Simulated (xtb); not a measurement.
Input for xtb:
```
$ xtb mol.xyz --gfn 1 --uhf 2 --alpb water --json

# file mol.xyz
8

C      1.17101317     0.00475057    -0.09247031
N      0.44636478     1.08338049    -0.11598651
C     -0.85666527     0.74776666     0.09263815
N     -0.94222099    -0.66666020     0.20744920
N      0.37784307    -1.08306690     0.01405913
H      2.22920053    -0.05749973    -0.21574880
H     -1.68090099     1.38200876    -0.14596717
H     -1.60829484    -1.17518597    -0.37794388
```

### Question
What is the computed partial charges in atom order (GFN1-xTB with ALPB(water) (xtb))?

### Answer
C1 0.26, N2 -0.34, C3 0.18, N4 -0.23, N5 -0.24, H6 0.05, H7 0.05, H8 0.26

### Question
Predict the dipole moment from GFN1-xTB with ALPB(water).

### Answer
2.19 D

### Question
Give the total energy at the level GFN1-xTB with ALPB(water).

### Answer
-15.2436 Eh
